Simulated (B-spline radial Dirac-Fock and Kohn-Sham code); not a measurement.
Level of theory: Dirac-Fock (average of configuration) total-energy differences with a finite nucleus, the Breit interaction including its frequency dependence, and self-energy and vacuum-polarisation corrections; an atomic code on a B-spline grid. Free neutral atoms.

Question: Order these X-ray lines by photon energy, lowest first.
A. Rh Lβ4
B. Kr Lη
C. Yb Mζ2
D. Ru Lβ3
E. Pu Mζ2
F. Kr Lγ3

Answer: C (1174.3 eV), B (1436.4 eV), F (1917.7 eV), E (2581.8 eV), D (2766.8 eV), A (2894.0 eV).

Values without a named source are computed, but for edge energies of neutral atoms, which are taken from tables.
